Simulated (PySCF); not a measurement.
Screening by computed properties: pick the candidate that meets the target.

Species are written as SMILES; each is one conformer at its optimised geometry, gas phase, non-relativistic unless stated; the electronic structure was computed with PySCF and density fitting.

The conformers computed, where there is a choice (atom-mapped SMILES and torsion angles):
- `[CH2:1]=[CH:2][c:3]1[n:4][n:5][n:6][cH:7][c:8]1[CH3:9]`: C1–C2–C3–N4 0°
- `[F:1][C:2]([F:3])([F:4])[O:5][C:6]1([F:7])[CH:8]=[CH:9]1`: F1–C2–O5–C6 61°, C2–O5–C6–F7 -84°
- `[CH3:1][O:2][S:3](=[O:4])(=[O:5])[C:6]([F:7])([F:8])[F:9]`: C1–O2–S3–O4 75°, O2–S3–C6–F7 63°
- `[CH:1]#[C:2][c:3]1[cH:4][n:5][n:6]([CH2:7][CH3:8])[n:9]1`: N5–N6–C7–C8 89°

Task: Wanted: static isotropic polarisability between 54 au and 70 au (PBE0/def2-SVPD) and lowest singlet excitation above 5 eV (TDDFT PBE0/def2-SVPD), at GFN2-xTB geometries. Which candidate meets both?
A. `COS(=O)(=O)C(F)(F)F`
B. `C=Cc1nnncc1C`
C. `C([SiH]1[SiH2]C[SiH2]1)#N`
D. `Cc1pcc(F)s1`
E. `O(C1(F)C=C1)C(F)(F)F`

Result: A. Computed values:
| species | static isotropic polarisability | lowest singlet excitation |
| --- | --- | --- |
| O(C1(F)C=C1)C(F)(F)F | 50.6 au | 6.17 eV |
| COS(=O)(=O)C(F)(F)F | 58.2 au | 8.13 eV |
| Cc1pcc(F)s1 | 88.1 au | 4.69 eV |
| C=Cc1nnncc1C | 92.3 au | 3.14 eV |
| C([SiH]1[SiH2]C[SiH2]1)#N | 110.3 au | 5.15 eV |

Task: Wanted: dipole moment above 4.2 D (PBE0/def2-SVPD) and electronic spatial extent ⟨r²⟩ about the centre of nuclear charge below 1160 bohr² (PBE0/def2-SVPD), at GFN2-xTB geometries. Which candidate meets both?
A. `C(OC1(F)C=C1)(F)(F)F`
B. `C#Cc1nn(C)nc1C`
C. `N#C[SiH]1[SiH2]C[SiH2]1`
D. `C=Cc1nnncc1C`
E. `c1(cpc(s1)C)F`
F. `C#CC1=NN(CC)N=C1`
G. `C#Cc1c(C)nnn1C`

Result: D. Computed values:
```csv
species,dipole moment,electronic spatial extent ⟨r²⟩ about the centre of nuclear charge
C#Cc1nn(C)nc1C,0.85 D,1225 bohr²
C#CC1=NN(CC)N=C1,1.11 D,1338 bohr²
c1(cpc(s1)C)F,1.29 D,1009 bohr²
C(OC1(F)C=C1)(F)(F)F,3.46 D,994 bohr²
C#Cc1c(C)nnn1C,3.99 D,1135 bohr²
N#C[SiH]1[SiH2]C[SiH2]1,4.42 D,1191 bohr²
C=Cc1nnncc1C,5.57 D,1121 bohr²
```

Task: Wanted: lowest triplet excitation (Tamm–Dancoff) above 3.4 eV (TDA PBE0/def2-SVPD) and smallest rotational constant above 1.1 GHz (GFN2-xTB), at GFN2-xTB geometries. Which candidate meets both?
A. `Cc1pcc(F)s1`
B. `n1nncc(c1C=C)C`
C. `C1(F)(OC(F)(F)F)C=C1`
D. `C#Cc1nn(C)nc1C`

Result: C. Computed values:
```
             species  lowest triplet excitation (Tamm–Dancoff)  smallest rotational constant
      n1nncc(c1C=C)C                                   2.62 eV                     1.024 GHz
         Cc1pcc(F)s1                                   2.84 eV                     1.080 GHz
      C#Cc1nn(C)nc1C                                   3.99 eV                     0.935 GHz
C1(F)(OC(F)(F)F)C=C1                                   4.88 eV                     1.160 GHz
```

Task: Wanted: HOMO–LUMO gap between 5 eV and 7 eV (PBE0/def2-SVPD) and HOMO energy above -7.5 eV (PBE0/def2-SVPD), at GFN2-xTB geometries. Which candidate meets both?
A. `C#Cc1nn(C)nc1C`
B. `N#C[SiH]1[SiH2]C[SiH2]1`
C. `C1=CC1(OC(F)(F)F)F`
D. `C=CC1=C(C)C=NN=N1`
E. `COS(=O)(=O)C(F)(F)F`

Result: A. Computed values:
| species | HOMO–LUMO gap | HOMO energy |
| --- | --- | --- |
| C=CC1=C(C)C=NN=N1 | 4.60 eV | -6.80 eV |
| C#Cc1nn(C)nc1C | 6.28 eV | -6.93 eV |
| N#C[SiH]1[SiH2]C[SiH2]1 | 6.47 eV | -8.03 eV |
| C1=CC1(OC(F)(F)F)F | 8.02 eV | -9.09 eV |
| COS(=O)(=O)C(F)(F)F | 9.54 eV | -9.40 eV |

Cost: 8 timed runs behind this (TDDFT PBE0/def2-SVPD; inputs of 11 to 16 atoms) took 29 s to 2.5 min of wall time each (median 69 s), on one thread of various Arm Neoverse and Intel Xeon processors (where recorded). Some hosts were shared, so the times are rough.
